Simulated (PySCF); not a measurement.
C$_{2}$H$_{5}$Si (SMILES [CH2][Si]C), doublet, at a GFN2-xTB geometry.

PySCF was given this input:
```python
from pyscf import gto, scf, dft, solvent

mol = gto.M(
    atom='''
C     1.61973406    0.05669925   -0.23551920
Si    0.02729281   -0.30935586    0.47626921
C    -1.50267767    0.33085748   -0.47535454
H     2.49646720   -0.47091200    0.11286999
H     1.83954397    1.08876576   -0.48602813
H    -1.25780068    1.26218446   -0.98191329
H    -1.81272420   -0.38958278   -1.22854933
H    -2.34992405    0.51518621    0.18109434
''',
    basis='cc-pvdz',
    spin=1,
    verbose=3,
)

mf = dft.UKS(mol)
mf.xc = 'pbe0'
mf = mf.PCM()
mf.with_solvent.method = 'SS(V)PE'
mf.with_solvent.eps = 8.93
mf.kernel()
mf.analyze()
```

**Question.** What does this run give for the nuclear repulsion energy, total energy, number of basis functions?

**Answer.** 
The nuclear repulsion energy is 89.9831 Eh and the total energy is -368.3921 Eh. The number of basis functions is 71.

These values belong to the state on which the SCF converged, which isn't shown to be the lowest.
